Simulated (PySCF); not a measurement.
## A survey of ¹⁹F NMR shifts

[PySCF: shielding tensors at PBE0/pcSseg-1 (GIAO); structure optimised with GFN2-xTB; one computed conformer; one averaged value for each set of equivalent atoms; relativity neglected; in vacuum]

Shieldings were converted by a linear fit to measured shifts: ¹⁹F (scatter 6.0 ppm rms, 7.0 ppm with the 5 outliers that the fit left out vs CFCl3, solution or neat liquid, with a term for F on sp3 carbon). Occasional misses reach two or three times the rms, and more in compound classes unlike the fitted ones.

(1) Give the ¹⁹F shifts of `C#C[Si@@H](N[SiH3])C1(F)CC1`, `FC[C@H](Cl)[SiH2]CC[SiH3]`.

(2) Order these by ¹⁹F shift, lowest first.
A. C=C[C@](C)(F)C#CC=O
B. CO[C@@]12C=C[C@@H]1C=C2F
C. C=C[C@@H]([SiH2]C#N)[C@H](F)[SiH3]
D. FC(Cl)Cl
E. C#C[C@@H]1CC(=O)[C@@H](F)C1

Results:

(1) 
```tsv
compound	environment	δ (ppm)
C#C[Si@@H](N[SiH3])C1(F)CC1	fluorine on an sp3 carbon	-213.6
FC[C@H](Cl)[SiH2]CC[SiH3]	fluorine on an sp3 carbon	-215.0
```

(2) C (-212.1 ppm, fluorine on an sp3 carbon), E (-195.9 ppm, fluorine on an sp3 carbon), A (-156.6 ppm, fluorine on an sp3 carbon), B (-88.9 ppm, vinylic fluorine), D (-73.2 ppm, fluorine on an sp3 carbon).

Cost: 7 timed runs behind this (PBE0/pcSseg-1 NMR shielding; inputs of 5 to 20 atoms) needed 4.4 to 81 s of wall time each (median 56 s), on one thread of Arm Neoverse N1 or Arm Neoverse V2 (where recorded). Some hosts were shared with other jobs.
